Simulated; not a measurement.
Calculated with an electronic-structure code (gas phase, PBE0-D4/def2-TZVP geometries, no zero-point term in ΔE). CCSD(T)/CBS adds triple-zeta CCSD(T) − MP2 to the extrapolated MP2 energy (def2 sets, frozen cores). This one scheme is used for every species. DFT in def2-TZVPP.

`F[SiH]1C=CO1` + H₂ → `C1=C[SiH2]O1` + H–F  (hydrogenolysis of the Si–F bond)

`F[SiH]1C=CO1`:

```xyz
8

F    -0.879    0.975    1.955
Si    0.167    0.356    0.939
C    -0.321   -0.940   -0.238
C    -0.068    0.023   -1.140
O     0.244    1.222   -0.522
H     1.463    0.314    1.642
H    -0.564   -1.975   -0.408
H    -0.042    0.025   -2.227
```

H₂:

Z-matrix (Å, degrees):
```
H
H 1 0.746
```

`C1=C[SiH2]O1`:

Z-matrix (Å, degrees):
```
Si
C 1 1.829
C 1 2.140 2 38.6
O 1 1.715 2 78.6 3 -0.0
H 1 1.483 2 120.2 3 108.9
H 1 1.483 2 120.2 3 -108.9
H 2 1.076 1 148.0 3 -180.0
H 3 1.087 1 169.4 2 -180.0
```

H–F:

```xyz
2

F     0.020    0.445   -0.114
H    -0.020   -0.445    0.114
```

```tsv
level	ΔE (kJ/mol)
revPBE-D4	126.0
CAM-B3LYP	135.3
RPA@PBE/def2-TZVPP	127.6
HF/CBS(def2)	133.6
```

**Question.** What does CCSD(T)/CBS give? (An estimate is asked.)

**Answer.** The calculation gave: +130.8 kJ/mol. The listed levels differ from it by -4.8, 4.5, -3.2, 2.8 kJ/mol.

**Question.** What do rigid-rotor, harmonic-oscillator terms from PBE0-D4/def2-TZVP frequencies (298.15 K, 1 bar) make of the CCSD(T)/CBS value? (An estimate is asked.)

**Answer.** Computed: ΔZPE = +11.1 kJ/mol, ΔH = +140.0 kJ/mol, ΔS = 23 J/(mol·K), ΔG = +133.1 kJ/mol.

Largest T1 diagnostic among the species: 0.014.

At CCSD(T), def2-SVP lies −12.9 kJ/mol from the extrapolated value and def2-TZVPP −0.7 kJ/mol. From r2SCAN to r2SCAN0 (25 % exact exchange), in def2-TZVPP and without D4, ΔE moves by −4.0 kJ/mol.

CCSD(T)/CBS has its own doubt, a few kJ/mol and more with outer-core shells, so smaller differences from it don't rank the levels.

Wall times of runs on species here (2 to 8 atoms): revPBE-D4/def2-TZVPP single point (4 runs), 0.1 to 2.5 s each; CCSD(T)/def2-SVP single point (4 runs), 0.1 to 4.4 s each; PBE-D4/def2-TZVPP single point (4 runs), 0.1 to 3.2 s each; PBE0-D4/def2-TZVP relaxation (4 runs), 0.15 to 43 s each; CCSD(T)/def2-TZVPP single point (4 runs), 0.1 s to 1.8 min each; PBE0-D4/def2-TZVP vibrational analysis (4 runs), 0.15 s to 2.5 min each. They ran on 2 threads of Arm Neoverse V1 (where recorded). Some hosts were shared with other jobs. The program was a development build.
